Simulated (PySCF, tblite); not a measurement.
Isomers of [C5H14OP]+ (charge +1). Computed values, GFN2-xTB/tblite, gas phase, harmonic and unscaled. The method is semi-empirical: single wavenumbers can be off by several per cent or more. Modes of hydrogen on phosphorus can be 10 to 20 % off. One conformer each.

Electronic energies: PBE0/pcSseg-1 single points on the GFN2-xTB geometries (PySCF, gas phase).

| SMILES | electronic energy, lowest = 0 (kJ/mol) |
| --- | --- |
| CC[P@H+](C)COC | 74.0 |
| C[PH+](C)CCCO | 0.0 |
| CCCC[PH2+]CO | 115.0 |

Task: How do GFN2-xTB zero-point energies change the relative energies?

Result: 
| SMILES | ZPE (kJ/mol) | of it from modes above 1550 cm⁻¹ | electronic (kJ/mol) | with ZPE, lowest = 0 (kJ/mol) | lowest mode (cm⁻¹) | rings |
| --- | --- | --- | --- | --- | --- | --- |
| C[PH+](C)CCCO | 473.1 | 250.3 | 0.0 | 0.0 | 84 | 0 |
| CC[P@H+](C)COC | 468.4 | 246.0 | 74.0 | 69.3 | 51 | 0 |
| CCCC[PH2+]CO | 471.1 | 245.7 | 115.0 | 113.0 | 50 | 0 |

The zero-point energies span 4.7 kJ/mol, from `CC[P@H+](C)COC` to `C[PH+](C)CCCO`. The order is unchanged.

Task: And how do the electronic energies of GFN2-xTB itself compare?

Result: `C[PH+](C)CCCO` 0.0; `CC[P@H+](C)COC` 68.7; `CCCC[PH2+]CO` 98.0 kJ/mol, lowest = 0. Against the energies above, taken from the same isomer `C[PH+](C)CCCO`, the largest difference is 17.0 kJ/mol.

Task: What do entropy and thermal enthalpy add at 298.15 K and 1 bar (rigid rotor, harmonic oscillator, one conformer each)?

Result: 
| SMILES | point group | symmetry number | S (J/(mol K)) | H − H(0) (kJ/mol) | ZPE + H − H(0) − TS (kJ/mol) |
| --- | --- | --- | --- | --- | --- |
| C[PH+](C)CCCO | C1 | 1 | 402.5 | 29.39 | 382.5 |
| CC[P@H+](C)COC | C1 | 1 | 434.3 | 31.81 | 370.8 |
| CCCC[PH2+]CO | C1 | 1 | 419.7 | 29.96 | 375.9 |

Timing: 3 of the runs behind this (PBE0/pcSseg-1 NMR shielding; inputs of 21 atoms) needed 53 to 93 s of wall time each, on one thread (processor not recorded).
